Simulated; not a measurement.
Cost and result up the ladder for the cluster Ge3C2 (5 atoms). Total charge 0; singlet. Geometry: PBE-D4/def2-SVP.

| atom | x (Å) | y (Å) | z (Å) |
| --- | --- | --- | --- |
| Ge1 | -1.114 | 0.436 | 1.632 |
| Ge2 | 0.235 | 1.587 | -0.112 |
| Ge3 | -0.220 | -0.324 | -1.737 |
| C4 | 0.961 | -1.115 | -0.335 |
| C5 | 0.138 | -0.584 | 0.552 |

The program on 4 threads of Intel Xeon on a shared host. Times are rough, and most runs start from the orbitals of an earlier one. No level here is sound enough to serve as a yardstick. Binding counts from free atoms at the same level (Ge triplet, C triplet; other spins of the atoms weren't run), without zero-point energy or a counterpoise term.

Correlated methods freeze 29 core orbitals; core or outer-core shells of Ge are correlated, in sets that lack core-valence functions. Another isomer (singlet) lies 0.21 eV lower at PBE0-D4/def2-TZVP; other spin states weren't run for this one.

Correlated methods converge slowly with the basis.

```tsv
level	functions	wall time
PBE-D4/def2-TZVP (with forces)	206	4 s
r2SCAN-D4/def2-TZVP	206	6 s
PBE0-D4/def2-TZVP	206	7.5 s
r2SCANh-D4/def2-TZVP	206	8.5 s
B97M-V/def2-TZVP	206	9.5 s
CCSD(T)/def2-TZVPP	206	2.5 min
```

Task: Estimate what each level gives for the binding energy per atom (eV).

Result: 
```tsv
level	binding energy per atom (eV)	remarks
PBE-D4/def2-TZVP (with forces)	4.11	restricted SCF unstable in HF
r2SCAN-D4/def2-TZVP	3.90	restricted SCF unstable in HF
PBE0-D4/def2-TZVP	3.88	restricted SCF unstable in HF
r2SCANh-D4/def2-TZVP	3.82	restricted SCF unstable in HF
B97M-V/def2-TZVP	3.87	restricted SCF unstable in HF
CCSD(T)/def2-TZVPP	3.70	large T1 (0.022), restricted SCF unstable
```
